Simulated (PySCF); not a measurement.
**Exercise with solution: chemical shift, span and skew from a shielding tensor**

Al2(mu-NH2)2(F)4 (Al2F4H4N2), SMILES [Al]([F])([F])[NH2].[F][Al]([F])[NH2] (of the two monomers; the molecule is their bridged dimer), neutral, multiplicity 1. Atoms are numbered in the order given.

```xyz
12

Al     0.0000     0.0000     1.3892
Al     0.0000     0.0000    -1.3892
N     -1.3552     0.0000     0.0000
H     -1.9665    -0.8208     0.0000
H     -1.9665     0.8208     0.0000
F      0.0000     1.4497     2.2127
F      0.0000    -1.4497     2.2127
N      1.3552     0.0000     0.0000
H      1.9665    -0.8208     0.0000
H      1.9665     0.8208     0.0000
F      0.0000     1.4497    -2.2127
F      0.0000    -1.4497    -2.2127
```

The structure is a stationary point at B3LYP-D3(BJ)/def2-SVP. The isomer is the one that the SMILES or the coordinates give; other isomers of the formula were not compared. Other conformers were not sampled.

GIAO shieldings from B3LYP/pcSseg-1 (PySCF), non-relativistic, no solvent. The symmetric part of the tensor of N3 has the principal values 229.2, 232.4, 253.1 ppm. The same nucleus in NH3 has σ = 265.5 ppm at this level (PySCF, at its B3LYP-D3(BJ)/def2-TZVP geometry).

Work out the isotropic shielding, the ¹⁵N shift against NH3, the span and the skew.


σ(iso) = (σ11 + σ22 + σ33)/3 = 238.2 ppm. δ = σ(ref) − σ(iso) = 265.5 − (238.2) = 27.3 ppm.
Span Ω = σ33 − σ11 = 23.9 ppm. Skew κ = 3(σ(iso) − σ22)/Ω = 0.73. Tumbling in solution averages the tensor to δ; in a static solid the shielding alone would spread this spin-1/2 line over Ω.
